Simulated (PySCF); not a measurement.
C6H8OS2Si.
Geometry (GFN2-xTB, Å), atoms numbered from 1 in this order:
```
atom  x, y, z in Å
O1    -3.327   -1.409   -0.311
C2    -3.485   -0.312    0.159
C3    -3.019    0.944   -0.488
S4    -1.331    1.070    0.205
Si5   -0.450   -0.668   -0.748
C6     1.378   -0.366   -0.577
C7     2.063    0.653    0.020
C8     3.464    0.509   -0.052
C9     3.834   -0.623   -0.706
S10    2.478   -1.531   -1.242
H11   -3.906   -0.170    1.170
H12   -3.563    1.829   -0.172
H13   -2.957    0.871   -1.572
H14   -0.854   -1.873   -0.036
H15   -0.882   -0.630   -2.143
H16    1.565    1.480    0.495
H17    4.161    1.215    0.363
H18    4.823   -0.983   -0.909
```

Definitions: NICS(0) = −σiso at the ring centroid; NICS(1) = −σiso and NICS(1)zz = −σzz at ±1 Å along the ring normal z. Level: GIAO PBE0/pcSseg-1 (PySCF, non-relativistic, gas phase) on the GFN2-xTB geometry, one conformer.

Ring bond lengths (Å), with Mayer bond orders in brackets: C6–C7 1.365 (1.57), C7–C8 1.410 (1.28), C8–C9 1.358 (1.57), C9–S10 1.718 (1.19), S10–C6 1.735 (1.16).

What do the NICS probes read (ppm)?

```tsv
ring	type	NICS(0)	NICS(1), two faces	NICS(1)zz, two faces	rms pucker (Å)	centre to ring atoms, mean (Å)
C6–C7–C8–C9–S10	5-membered ring with S; formal bonds all aromatic	-12.7	-11.8 / -11.8	-28.0 / -28.0	0.00	1.29
```

What can be read from them?

- C6–C7–C8–C9–S10: mean NICS(1)zz -28.0 ppm, shielded. The ring is flat and has no four-coordinate atom; by the NICS criterion it is aromatic.

And the bond-length index? HOMA = 1 − mean of α(R − Ropt)² over the ring bonds, with Krygowski's 1993 parameters (CC: Ropt 1.388 Å, α 257.7 Å⁻²; CS: Ropt 1.677 Å, α 94.09 Å⁻²).

- C6–C7–C8–C9–S10: HOMA 0.81; the largest term is that of S10–C6, α(R − Ropt)² = 0.31. The geometric and the magnetic index point the same way.

At the second NICS(1) probe listed for ring C6–C7–C8–C9–S10, 1 Å off the ring, how large is the induced field along the normal in 9.4 T applied along it?

NICSzz × B0 = -28.0 ppm × 9.4 T = -263 μT, against the applied field.

Give the inner angles of the rings and the Hirshfeld charges of the ring atoms.

- C6–C7–C8–C9–S10: C6 110.5° (-0.136 e), C7 113.6° (-0.067 e), C8 112.4° (-0.070 e), C9 112.1° (-0.077 e), S10 91.5° (+0.109 e); sum 540.0° against 540° for a flat convex ring.

Time: 59 s wall; peak memory 1.1 GiB. Hardware: Arm Neoverse V1, one thread, no GPU, shared host with 32 logical CPUs at a one-minute load of 20. This is the whole shielding run at PBE0/pcSseg-1, SCF included.
